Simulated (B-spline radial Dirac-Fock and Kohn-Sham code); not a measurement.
**Magnetic form factor of the 5d shell of At¹¹⁺**

System: astatine as At¹¹⁺, [Xe] 4f14 5d6.

Input file task.json (cfg lists n, l and occupation; rrms is the nuclear radius in fm):

```json
{"items": [{
  "Z": 85,
  "q": 11,
  "cfg": [[1, 0, 2], [2, 0, 2], [2, 1, 6], [3, 0, 2], [3, 1, 6], [3, 2, 10], [4, 0, 2], [4, 1, 6], [4, 2, 10], [4, 3, 14], [5, 0, 2], [5, 1, 6], [5, 2, 6]],
  "A": 210,
  "rrms": 5.5391,
  "do": ["scatter"],
  "s": [0.0, 0.05, 0.1, 0.15, 0.2, 0.25, 0.3, 0.35, 0.4, 0.45, 0.5, 0.6, 0.7, 0.8, 0.9, 1.0, 1.1, 1.2, 1.4, 1.6, 1.8, 2.0, 2.5, 3.0, 3.5, 4.0, 5.0, 6.0],
  "pz": [0, 0.1, 0.14, 0.2, 0.29, 0.41, 0.58, 0.82, 1.2, 1.7, 2.4, 3.3, 4.7, 6.7, 9.6, 14.0, 19.0, 27.0, 39.0, 55.0, 79.0],
  "hv_scatter": [1000, 2000, 5000, 8047.8, 10000, 50000, 100000, 1000000]
}]}
```

Launch: `python xray_run.py task.json out`

The computed values come from an atomic code on a B-spline grid: Dirac-Fock densities. ⟨j_K⟩ is the integral of the 5d radial density with the spherical Bessel function j_K(4πsr), s = sin θ/λ.

```csv
s (Å⁻¹),⟨j0⟩,⟨j2⟩,⟨j4⟩
0,1.0000,0.0000,0.0000
0.05,0.9791,0.0083,0.0000
0.1,0.9187,0.0320,0.0004
0.15,0.8252,0.0674,0.0018
0.2,0.7080,0.1095,0.0053
0.25,0.5780,0.1522,0.0116
0.3,0.4463,0.1903,0.0214
0.35,0.3222,0.2194,0.0344
0.4,0.2131,0.2368,0.0502
0.45,0.1234,0.2416,0.0674
0.5,0.0547,0.2347,0.0847
0.6,-0.0230,0.1936,0.1140
0.7,-0.0404,0.1345,0.1295
0.8,-0.0248,0.0767,0.1284
0.9,0.0009,0.0321,0.1137
1,0.0233,0.0042,0.0909
1.1,0.0370,-0.0086,0.0657
1.2,0.0417,-0.0105,0.0424
1.4,0.0329,0.0009,0.0100
1.6,0.0166,0.0141,-0.0027
```

Radial moments of the shell: ⟨r²⟩ = 1.144, ⟨r⁴⟩ = 1.899, ⟨r⁶⟩ = 4.282 in powers of bohr.
